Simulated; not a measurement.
The numbers below are computed, except where a source is named.
Species: the calcium ion Ca4+. Configuration: [Ne] 3s2 3p4 (the NIST ground configuration).

Level of theory: scalar-relativistic Kohn-Sham, PBE, spin-polarised, spherical densities, point nucleus; open shells are filled with parallel spins first (a radial shooting solver on a logarithmic mesh with Libxc functionals).

Energy parts (hartree):
total: -675.31841
kinetic: 680.03927
electron-nucleus: -1571.81854
Hartree: 250.89534
exchange-correlation: -34.43447

Orbitals (lengths in bohr, moments of r in powers of bohr):
orbital	occ.	eigenvalue (hartree)	<r>
1s up	1	-147.3482	0.07684
1s down	1	-147.3238	0.07683
2s up	1	-17.35367	0.3637
2s down	1	-17.33303	0.3636
2p up	3	-14.44205	0.3269
2p down	3	-14.41196	0.3269
3s up	1	-3.63703	1.094
3s down	1	-3.51444	1.099
3p up	3	-2.89497	1.156
3p down	1	-2.77742	1.166
3d up	0	-1.79272	1.287
3d down	0	-1.69240	1.313
4s up	0	-1.27605	2.558
4s down	0	-1.24075	2.595

The highest occupied level is 3p down at -75.577 eV. Spin moment in Bohr magnetons: 2. For comparison, the ionisation energy in NIST's Atomic Spectra Database is 84.3 eV (semi-empirical). In exact Kohn-Sham theory the highest level is minus the ionisation energy, but local and semilocal functionals leave it too shallow, through self-interaction and a potential that decays too fast; potentials with the right tail come closer. Summed over all electrons, <r^2> = 10.10 bohr^2, which gives a Langevin (diamagnetic) susceptibility term of -8 x 10^-6 cm^3/mol. The density falls to 0.001 e/bohr^3 at r = 2.65 bohr.

Run time: the calculation behind this needed 0.12 s on one thread (processor not recorded).
